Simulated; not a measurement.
Program: an electronic-structure code. Geometries: PBE0-D4/def2-TZVP. ΔE: electronic, gas phase. CCSD(T)/CBS is the MP2 limit (def2-TZVPP, def2-QZVPP) plus CCSD(T) − MP2 in def2-TZVPP, frozen cores. This one scheme is used for every species. Functionals use def2-TZVPP. For Ge outer-core shells are correlated without core-valence functions, which leaves a few kJ/mol of doubt a bond. Scalar relativity is left out up to krypton. Each species was taken in one conformer, which may not be the lowest.

`C=C[CH2][Ge]([F])([F])[CH2]C=C` + `O=CO` → `C=CCOC=O` + `C=C[CH2][GeH]([F])[F]`  (substitution at a C–Ge bond)

`C=C[CH2][Ge]([F])([F])[CH2]C=C`:

```xyz
19

C     2.220   -1.761    1.345
C     0.956   -1.400    1.163
C     0.335   -0.156    1.699
Ge    0.322    1.261    0.364
F     1.890    2.008    0.377
F    -0.732    2.521    0.928
C    -0.151    0.885   -1.487
C    -1.322   -0.032   -1.573
C    -2.579    0.352   -1.754
H     2.904   -1.159    1.935
H     2.612   -2.672    0.910
H     0.311   -2.035    0.560
H     0.893    0.244    2.549
H    -0.700   -0.315    2.009
H    -0.358    1.855   -1.942
H     0.737    0.463   -1.965
H    -1.110   -1.092   -1.453
H    -2.842    1.398   -1.876
H    -3.387   -0.368   -1.789
```

`O=CO`:

Cartesian coordinates in Å:
```
O 0.684 -1.133 -0.178
C 0.401 -0.011 0.116
O -0.799 0.549 -0.053
H 1.090 0.717 0.566
H -1.376 -0.122 -0.450
```

`C=CCOC=O`:

Z-matrix (Å, degrees):
```
C
C 1 1.485
O 1 1.438 2 108.1
H 1 1.095 2 111.6 3 118.9
H 1 1.092 2 111.8 3 -120.4
C 2 1.324 1 123.6 3 126.9
H 2 1.087 1 116.0 3 -54.7
C 3 1.330 1 115.4 2 175.6
H 6 1.086 2 121.4 1 -2.1
H 6 1.083 2 121.5 1 177.5
O 8 1.196 3 125.9 1 0.2
H 8 1.100 3 109.2 1 -179.9
```

`C=C[CH2][GeH]([F])[F]`:

```xyz
12

C    -1.314    0.090   -1.633
C    -0.608    0.684   -0.680
C     0.749    0.260   -0.236
Ge    0.660   -0.610    1.497
F     2.269   -0.927    2.052
F     0.033    0.534    2.636
H    -2.306    0.435   -1.897
H    -0.921   -0.756   -2.190
H    -1.041    1.527   -0.147
H     1.426    1.110   -0.114
H     1.204   -0.444   -0.937
H    -0.150   -1.901    1.649
```

```json
{"species": "`C=C[CH2][Ge]([F])([F])[CH2]C=C`", "r2SCAN0 energy (Eh)": "-2511.27712"}
{"species": "`O=CO`", "r2SCAN0 energy (Eh)": "-189.72079"}
{"species": "`C=CCOC=O`", "r2SCAN0 energy (Eh)": "-306.37170"}
{"species": "`C=C[CH2][GeH]([F])[F]`", "r2SCAN0 energy (Eh)": "-2394.59706"}
```

Q: Work out ΔE.

A: ΔE = (-306.37170) + (-2394.59706) − (-2511.27712) − (-189.72079) = 0.02915 Eh = +76.5 kJ/mol. CCSD(T)/CBS gives +81.2 kJ/mol.

Largest T1 diagnostic among the species: 0.016.

In def2-TZVPP, CCSD(T) changes the Hartree–Fock value by +21.8 kJ/mol (the triples alone add +1.7 kJ/mol) and MP2 changes it by +30.0 kJ/mol. At CCSD(T), def2-SVP lies −13.9 kJ/mol from the extrapolated value and def2-TZVPP −0.8 kJ/mol.

Wall times of runs on species here (5 to 19 atoms): PBE0-D4/def2-TZVPP single point (4 runs), 1.6 to 2.6 s each on 2 to 4 threads, plus one NVIDIA H100 GPU for 2 of the runs; CCSD(T)/def2-SVP single point (4 runs), 1.2 to 3.3 s each on 2 to 4 threads, plus one NVIDIA H100 GPU for 2 of the runs; MP2/def2-QZVPP single point (3 runs), 5.5 to 16 s each on 3 to 4 threads, plus one NVIDIA H100 GPU for 2 of the runs; CCSD(T)/def2-TZVPP single point (4 runs), 7.5 to 63 s each on 2 to 4 threads, plus one NVIDIA H100 GPU for 2 of the runs; PBE0-D4/def2-TZVP vibrational analysis (3 runs), 51 s to 2.4 min each on 2 to 4 threads, plus one NVIDIA H100 GPU for one of the runs; CCSD(T)/def2-QZVPP single point, 8 min on 2 threads. They ran on AMD EPYC or AMD EPYC 7R13 (where recorded). Some hosts and some GPUs were shared with other jobs. The program was a development build.
